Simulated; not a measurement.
Bonds to the group Y in adamantane-like cage (HSn)3(YSn)O6. Gas-phase values, no solvent. Each species was relaxed from one start; no search for lower structures was made at this level. In the def2 sets, heavy atoms carry core potentials. Strings in code marks are SMILES.

Level of theory: the program with CAM-B3LYP-D3(BJ)/def2-SVP // B3LYP-D3(BJ)/def2-SVP. All candidates: neutral, multiplicity 1.

```
Item              Value
-------------  --------
HOMO–LUMO gap   7.77 eV
LUMO           -0.78 eV
HOMO           -8.55 eV
```

Which member has these values?
A) adamantane-like cage (HSn)3(n-butylSn)O6
B) adamantane-like cage (HSn)3(allylSn)O6
C) adamantane-like cage (HSn)3(but-3-enylSn)O6
D) adamantane-like cage (HSn)3(methylSn)O6

B, adamantane-like cage (HSn)3(allylSn)O6. The others give adamantane-like cage (HSn)3(n-butylSn)O6: 8.59 eV, -0.67 eV, -9.26 eV; adamantane-like cage (HSn)3(but-3-enylSn)O6: 8.17 eV, -0.72 eV, -8.89 eV; adamantane-like cage (HSn)3(methylSn)O6: 8.74 eV, -0.71 eV, -9.44 eV
